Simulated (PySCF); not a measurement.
Al(H)(F)2(AsH3) (AlAsF2H4), SMILES [AsH3].[F][AlH][F] (of its parts, which are bonded in the computed structure), neutral, multiplicity 1.

Geometry optimised at B3LYP-D3(BJ)/def2-SVP. The structure was generated by enumeration; whether it is a known compound was not checked.

Method: PySCF with HF/def2-TZVP.

Isolated molecule, no solvent.

```
Quantity                                                                                                        Value
---------------------------------------------------------------------------------------------  ----------------------
total energy                                                                                      -2677.57655 hartree
point group                                                                                                        Cs
highest occupied level                                                                                      -11.67 eV
lowest empty level                                                                                            2.46 eV
orbital gap                                                                                                  14.13 eV
dipole moment                                                                                                  4.80 D
quadrupole, principal values (traceless, Buckingham form, about the centre of nuclear charge)  -5.35, -0.53, 5.88 D·Å
mean static polarisability                                                                       49.8 bohr³ (7.39 Å³)
polarisability, principal values                                                               45.8, 46.7, 57.0 bohr³
```
